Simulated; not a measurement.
Reactions of `CO[SiH](C)Cl`.

Computed with an electronic-structure code on PBE0-D4/def2-TZVP structures; ΔE is electronic, products minus reactants. CCSD(T)/CBS adds triple-zeta CCSD(T) − MP2 to the extrapolated MP2 energy (def2 sets, frozen cores). This one scheme is used for every species. DFT in def2-TZVPP. Triplets are unrestricted, without spin–orbit coupling. Each species was taken in one conformer, which may not be the lowest.

```json
{"reaction": "`CO[SiH](C)Cl` → CH₄ + `CO[Si]Cl`", "r2SCAN-D4 (kJ/mol)": "143", "CCSD/CBS(def2) (kJ/mol)": "137", "CCSD(T)/CBS(def2) (kJ/mol)": "136"}
{"reaction": "`CO[SiH](C)Cl` → `C[Si]Cl` + CH₃OH", "r2SCAN-D4 (kJ/mol)": "315", "CCSD/CBS(def2) (kJ/mol)": "301", "CCSD(T)/CBS(def2) (kJ/mol)": "301"}
{"reaction": "`CO[SiH](C)Cl` → `[CH2]` (triplet) + `C[SiH](O)Cl`", "r2SCAN-D4 (kJ/mol)": "361", "CCSD/CBS(def2) (kJ/mol)": "370", "CCSD(T)/CBS(def2) (kJ/mol)": "381"}
{"reaction": "`CO[SiH](C)Cl` + CH₃NH₂ → `CN[SiH](Cl)OC` + CH₄", "r2SCAN-D4 (kJ/mol)": "-70", "CCSD/CBS(def2) (kJ/mol)": "-69", "CCSD(T)/CBS(def2) (kJ/mol)": "-69"}
{"reaction": "`CO[SiH](C)Cl` → `CCO[SiH2]Cl`", "r2SCAN-D4 (kJ/mol)": "42", "CCSD/CBS(def2) (kJ/mol)": "38", "CCSD(T)/CBS(def2) (kJ/mol)": "39"}
{"reaction": "`CO[SiH](C)Cl` + NH₃ → `CO[SiH](C)N` + HCl", "r2SCAN-D4 (kJ/mol)": "54", "CCSD/CBS(def2) (kJ/mol)": "51", "CCSD(T)/CBS(def2) (kJ/mol)": "52"}
```

Largest T1 diagnostic: 0.014, for `CO[Si]Cl`.

Wall-clock times of runs on species here (2 to 14 atoms): PBE0-D4/def2-TZVPP single point (13 runs), 0.2 to 6 s each on 2 to 4 threads, plus one NVIDIA H100 GPU for 2 of the runs; PBE0-D4/def2-TZVP vibrational analysis (11 runs), 1.5 s to 5.1 min each on 2 to 4 threads. They ran on AMD EPYC 7R13 or Arm Neoverse N1 (where recorded). Some hosts and some GPUs were shared, and the program was a development build.
